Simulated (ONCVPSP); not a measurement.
# Building the ONCV potential for astatine (At) (PBE, scalar-relativistic).

ONCVPSP 4.0.1 input, shortened (lines: element, Z, core and valence counts, functional; n l f; lmax; l rc ep ncon nbas qcut; lloc lpopt rc5 dvloc0; l nproj debl; icmod fcfact rcfact), PBE, scalar-relativistic:

```
  At 85.00   10    5        4      upf
    1    0    2.00
    2    0    2.00
    2    1    6.00
    3    0    2.00
    3    1    6.00
    3    2   10.00
    4    0    2.00
    4    1    6.00
    4    2   10.00
    4    3   14.00
    5    0    2.00
    5    1    6.00
    5    2   10.00
    6    0    2.00
    6    1    4.00
    2
    0    1.40    0.00    4    9   10.40
    1    0.40    0.00    5    9   28.90
    2    1.50    0.00    5   10    8.20
    4    5    0.35    4.00
    0    2    3.00
    1    3    1.60
    2    2    3.30
    3    4.75    1.70
```

All-electron outer shells of the reference configuration (PBE, scalar-relativistic, ld1.x):

```tsv
shell	level (eV)	outermost node (bohr)	outermost maximum (bohr)
4d	-497.72	0.18	0.37
4f	-203.52	–	0.33
5s	-195.53	0.43	0.74
5p	-125.83	0.46	0.82
5d	-48.58	0.49	0.97
6s	-27.87	0.93	1.70
6p	-14.47	1.07	2.13
```

Task: Does this generation succeed?

Result: No. ONCVPSP 4.0.1 stopped with "oncvpsp: lschvkbb ERROR 2 1 100": the bound-state solver with the separable projectors failed. The 5p radius of 0.40 bohr lies inside the outermost node of the all-electron wave at 0.46 bohr.

Run time: the ONCVPSP run behind this lasted 4.3 s of wall time on one thread (processor not recorded).
